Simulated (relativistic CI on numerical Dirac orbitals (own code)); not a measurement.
**Forbidden lines of Db41+**

Method of calculation: Dirac-Coulomb-Breit CI, separate exchange-only KLI orbitals for each configuration, a model potential for QED, unscaled Slater integrals (own radial code, finite nucleus).

Configuration list (outside the closed core [Kr] 4d10): 4f14 5s2 5p2, 4f14 5s 5p3, 4f14 5s2 5p 5d, 4f14 5p4, 4f14 5s2 5d2, 4f14 5s2 5p 5f, 4f14 5s 5p2 5d, 4f14 5s2 5p 5g, 4f14 5s2 5f2, 4f14 5s 5p2 5f, 4f14 5p2 5d2, 4f12 5s2 5p4, 4f14 5s2 5d 5f, 4f14 5s 5p2 5g, 4f14 5p3 5d, 4f14 5s 5p 5d2, 4f13 5s2 5p3, 4f14 5s2 5p 6s, 4f13 5s 5p4, 4f14 5s2 5g2, 4f14 5s2 5d 6s, 4f14 5p2 5f2, 4f14 5s2 5p 6p, 4f14 5s2 5d 5g, 4f14 5p3 5f, 4f14 5s 5p 5d 5f, 4f14 5s2 5f 6s, 4f14 5p3 6s, 4f13 5s 5p3 5d, 4f14 5s 5p 5d 6s, 4f13 5s2 5p 5d2, 4f14 5s 5p2 6s, 4f13 5s2 5p2 5d, 4f14 5s2 5p 6d, 4f14 5p2 5g2, 4f14 5s2 6s2. Levels of other configurations are missing.

| λ vac (nm) | Lower | Upper | Type | A (s⁻¹) | gf | Branching (%) |
| --- | --- | --- | --- | --- | --- | --- |
| 2.1464 | 4f14 5s2 5p2 3P_1 [2] | 4f13 5s2 5p3 5F_1 [150] | E2 | 8.17e+07 | 1.69e-05 | 7.7 |
| 2.1980 | 4f14 5s2 5p2 3P_1 [2] | 4f13 5s2 5p3 3D_3 [136] | E2 | 2.29e+07 | 1.16e-05 | 2.9 |
| 2.2194 | 4f14 5s2 5p2 3P_2 [8] | 4f13 5s2 5p3 3F_3 [400] | E2 | 1.97e+08 | 1.02e-04 | 12.7 |
| 2.2218 | 4f14 5s2 5p2 3P_2 [8] | 4f13 5s2 5p3 3F_4 [396] | E2 | 3.29e+08 | 2.19e-04 | 9.3 |
| 2.2247 | 4f14 5s2 5p2 3P_1 [2] | 4f13 5s2 5p3 1P_1 [128] | E2 | 1.08e+08 | 2.41e-05 | 3.6 |
| 2.2344 | 4f14 5s2 5p 5d 3F°_2 [6] | 4f13 5s2 5p2 5d 3P°_0 [308] | E2 | 3.47e+08 | 2.60e-05 | 2.8 |
| 2.2357 | 4f14 5s2 5p2 1D_2 [3] | 4f13 5s2 5p3 1F_3 [129] | E2 | 3.20e+08 | 1.68e-04 | 18.4 |
| 2.2380 | 4f14 5s2 5p2 1D_2 [3] | 4f13 5s2 5p3 1P_1 [128] | E2 | 8.25e+07 | 1.86e-05 | 2.7 |
| 2.2399 | 4f14 5s2 5p2 3P_1 [2] | 4f13 5s2 5p3 3F_3 [117] | E2 | 3.19e+08 | 1.68e-04 | 33.2 |
| 2.2495 | 4f14 5s2 5p2 3P_0 [1] | 4f13 5s2 5p3 3D_2 [36] | E2 | 3.90e+08 | 1.48e-04 | 36.0 |
| 2.2580 | 4f14 5s2 5p2 1D_2 [3] | 4f13 5s2 5p3 3F_4 [116] | E2 | 4.30e+07 | 2.96e-05 | 3.9 |
| 6.7871 | 4f14 5s2 5p2 3P_1 [2] | 4f14 5s2 5p2 1S_0 [9] | M1 | 4.81e+07 | 3.32e-05 | 26.3 |
| 6.8308 | 4f13 5s2 5p3 3F_4 [116] | 4f13 5s2 5p3 3F_3 [400] | M1 | 3.15e+07 | 1.54e-04 | 2.0 |
| 6.9124 | 4f14 5s2 5p2 1D_2 [3] | 4f14 5s2 5p2 1S_0 [9] | E2 | 2.15e+07 | 1.54e-05 | 11.8 |
| 7.0507 | 4f13 5s2 5p3 3G_5 [35] | 4f13 5s2 5p3 3H_6 [126] | M1 | 7.23e+06 | 7.01e-05 | 30.3 |
| 7.0507 | 4f13 5s2 5p3 3G_5 [35] | 4f13 5s2 5p3 3H_6 [126] | E2 | 8.09e+06 | 7.84e-05 | 33.9 |
| 7.0740 | 4f14 5s2 5p2 3P_1 [2] | 4f14 5s2 5p2 3P_2 [8] | E2 | 5.78e+06 | 2.17e-05 | 3.3 |
| 7.0740 | 4f14 5s2 5p2 3P_1 [2] | 4f14 5s2 5p2 3P_2 [8] | M1 | 2.18e+07 | 8.19e-05 | 12.4 |
| 7.1030 | 4f13 5s2 5p3 3G_4 [45] | 4f13 5s2 5p3 3H_5 [153] | M1 | 6.91e+06 | 5.75e-05 | 16.3 |
| 7.1030 | 4f13 5s2 5p3 3G_4 [45] | 4f13 5s2 5p3 3H_5 [153] | E2 | 8.11e+06 | 6.75e-05 | 19.2 |
| 7.1834 | 4f14 5s2 5p2 3P_0 [1] | 4f14 5s2 5p2 1D_2 [3] | E2 | 7.14e+06 | 2.76e-05 | 100.0 |
| 7.2098 | 4f13 5s2 5p3 3F_4 [39] | 4f13 5s2 5p3 3H_6 [126] | E2 | 4.97e+06 | 5.03e-05 | 20.8 |
| 7.2101 | 4f14 5s2 5p2 1D_2 [3] | 4f14 5s2 5p2 3P_2 [8] | E2 | 1.28e+07 | 4.99e-05 | 7.3 |
| 7.2101 | 4f14 5s2 5p2 1D_2 [3] | 4f14 5s2 5p2 3P_2 [8] | M1 | 2.15e+07 | 8.39e-05 | 12.2 |
| 7.2234 | 4f13 5s2 5p3 3D_2 [36] | 4f13 5s2 5p3 3F_3 [117] | M1 | 2.50e+07 | 1.37e-04 | 2.6 |
| 7.2323 | 4f13 5s2 5p3 3F_3 [47] | 4f13 5s2 5p3 3H_5 [153] | E2 | 3.95e+06 | 3.40e-05 | 9.3 |
| 7.2522 | 4f13 5s2 5p3 3G_5 [35] | 4f13 5s2 5p3 5F_5 [114] | M1 | 2.94e+07 | 2.55e-04 | 2.9 |
| 7.3239 | 4f14 5s2 5p2 3P_0 [1] | 4f14 5s2 5p2 3P_1 [2] | M1 | 2.75e+07 | 6.64e-05 | 100.0 |
| 7.3647 | 4f13 5s2 5p3 3F_2 [46] | 4f13 5s2 5p3 5F_1 [150] | M1 | 2.93e+07 | 7.14e-05 | 2.7 |
| 7.4381 | 4f13 5s2 5p2 5d 3H°_6 [138] | 4f13 5s2 5p2 5d 3K°_8 [389] | E2 | 6.05e+06 | 8.54e-05 | 97.3 |
| 7.4830 | 4f14 5s2 5p 5d 3P°_2 [10] | 4f14 5s2 5p 5d 3F°_4 [26] | E2 | 4.42e+06 | 3.34e-05 | 5.3 |
| 7.5046 | 4f14 5s2 5p 5d 3F°_3 [11] | 4f14 5s2 5p 5d 3F°_4 [26] | E2 | 2.66e+06 | 2.02e-05 | 3.2 |
| 7.5046 | 4f14 5s2 5p 5d 3F°_3 [11] | 4f14 5s2 5p 5d 3F°_4 [26] | M1 | 2.11e+07 | 1.60e-04 | 25.4 |
| 7.6878 | 4f13 5s2 5p2 5d 3H°_6 [138] | 4f13 5s2 5p2 5d 5H°_7 [367] | M1 | 2.33e+07 | 3.10e-04 | 2.3 |
| 42.169 | 4f13 5s2 5p2 5d 3I°_7 [315] | 4f13 5s2 5p2 5d 3K°_8 [389] | M1 | 1.55e+05 | 7.02e-05 | 2.5 |

Terms are leading LS components. Brackets give the number of a level in order of energy, since labels repeat. The list gives strong lines, with weight on those to low levels, among the lowest 400 of 3072 levels, so that lines to higher ones, which can be the strongest, are missing. Levels whose partners in the same complex of configurations lie outside the list can be far off, and so can their lines. Rates are taken at the computed energies, electric ones in the length gauge.

At this charge energies of transitions that change n are usually good to better than 1 %, and those within a shell (Δn = 0) to a few per cent.

LS names give the leading component of a level, which can be under half, so a name can repeat, a term be missing and a line seem to break the LS rules.

Cost: the calculation behind this took 5.5 s on one thread (processor not recorded).
